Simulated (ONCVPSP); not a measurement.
**Cutoff test, Rn, ONCV**

```
Element                 : Rn (Z = 86)
Generator               : ONCVPSP 4.0.1
Type                    : optimised norm-conserving Vanderbilt (ONCV)
Functional              : PBE
Relativity              : scalar-relativistic
Frozen core             : [Kr] 4d10 4f14
Valence charge          : 26
Reference configuration : 5s2 5p6 5d10 6s2 6p6
Partial waves           : 5s+6s: rc 1.35 bohr, ncon 4, nbas 7, qcut 8.2 1/bohr, 2 projectors; 5p+6p: rc 1.65 bohr, ncon 3, nbas 6, qcut 7.3 1/bohr, 2 projectors; 5d: rc 1.60 bohr, ncon 4, nbas 7, qcut 8.6 1/bohr, 3 projectors, debl 2.9 Ha
Local potential         : polynomial inside 1.20 bohr (lpopt 5, dvloc0 -1 Ha)
Core correction         : none
```

Question: For each optimised wave give the share of its norm inside rc, the residual kinetic energy above qcut (Ha) and the cutoffs (Ha) for errors of 10, 1, 0.1 and 0.01 mHa per electron.

Answer:

```json
{"wave": "5s", "norm inside rc": "0.981", "residual KE": "1.1e-04", "10 mHa": "21.9", "1 mHa": "28.3", "0.1 mHa": "35.0", "0.01 mHa": "72.0"}
{"wave": "6s", "norm inside rc": "0.178", "residual KE": "5.3e-04", "10 mHa": "23.8", "1 mHa": "31.5", "0.1 mHa": "73.6", "0.01 mHa": "95.4"}
{"wave": "5p", "norm inside rc": "0.988", "residual KE": "1.3e-05", "10 mHa": "17.7", "1 mHa": "21.4", "0.1 mHa": "24.2", "0.01 mHa": "28.0"}
{"wave": "6p", "norm inside rc": "0.152", "residual KE": "5.7e-06", "10 mHa": "15.5", "1 mHa": "19.9", "0.1 mHa": "23.2", "0.01 mHa": "26.4"}
{"wave": "5d", "norm inside rc": "0.903", "residual KE": "2.2e-05", "10 mHa": "25.0", "1 mHa": "30.1", "0.1 mHa": "34.2", "0.01 mHa": "46.4"}
{"wave": "d projector 2", "norm inside rc": "0.055", "residual KE": "8.7e-06", "10 mHa": "21.2", "1 mHa": "27.6", "0.1 mHa": "32.6", "0.01 mHa": "37.1"}
{"wave": "d projector 3", "norm inside rc": "0.094", "residual KE": "4.4e-05", "10 mHa": "24.7", "1 mHa": "30.6", "0.1 mHa": "35.4", "0.01 mHa": "41.4"}
```

The occupied waves need 32 Ha and 74 Ha for 1 and 0.1 mHa.

Time and hardware: the ONCVPSP run behind this took 3.6 s of wall time on one thread (processor not recorded).
